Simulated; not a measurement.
Reaction (ligand exchange at the Si–N bond): `NC(F)(F)N[SiH3]` + `NC(O)O` → `NC(O)O[SiH3]` + `NC(N)(F)F`

Isolated molecules relaxed with PBE0-D4/def2-TZVP; ΔE leaves out vibrations. CCSD(T)/CBS adds triple-zeta CCSD(T) − MP2 to the extrapolated MP2 energy (def2 sets, frozen cores). DFT in def2-TZVPP. B3LYP here is the variant with VWN-RPA as its local correlation; programs differ in this. One conformer a species, not always the lowest.

(1) Is it downhill or uphill in electronic energy at CCSD(T)/CBS, and by how much? (Best estimate.)

(2) What do these levels give: r2SCAN-D4, PBE0-D4, ωB97X-V, ωB97M-V, PBE, B3LYP, HF/def2-TZVPP, MP2/def2-TZVPP, SCS-MP2/def2-TZVPP, CCSD(T)/def2-TZVPP, HF/def2-QZVPP, MP2/def2-QZVPP? (Estimate.)

Largest T1 diagnostic among the species: 0.011.

## Answers

(1) Computed: Downhill: ΔE = -37.3 kJ/mol.

(2) The calculation gave: r2SCAN-D4 -38.8, PBE0-D4 -34.2, ωB97X-V -37.9, ωB97M-V -37.1, PBE -33.8, B3LYP -41.2, HF/def2-TZVPP -49.3, MP2/def2-TZVPP -37.7, SCS-MP2/def2-TZVPP -40.0, CCSD(T)/def2-TZVPP -38.0, HF/def2-QZVPP -49.5, MP2/def2-QZVPP -37.4 kJ/mol.

In def2-TZVPP, CCSD(T) changes the Hartree–Fock value by +11.2 kJ/mol (the triples alone add +1.3 kJ/mol) and MP2 changes it by +11.6 kJ/mol.

Wall-clock times of runs on species here (9 to 12 atoms): PBE0-D4/def2-TZVPP single point (4 runs), 1.2 to 9.6 s each; CCSD(T)/def2-TZVPP single point (4 runs), 67 s to 7.5 min each. They ran on 2 to 4 threads of various AMD EPYC, Arm Neoverse and Intel Xeon processors. The hosts were shared, so the times are rough. The program was a development build.
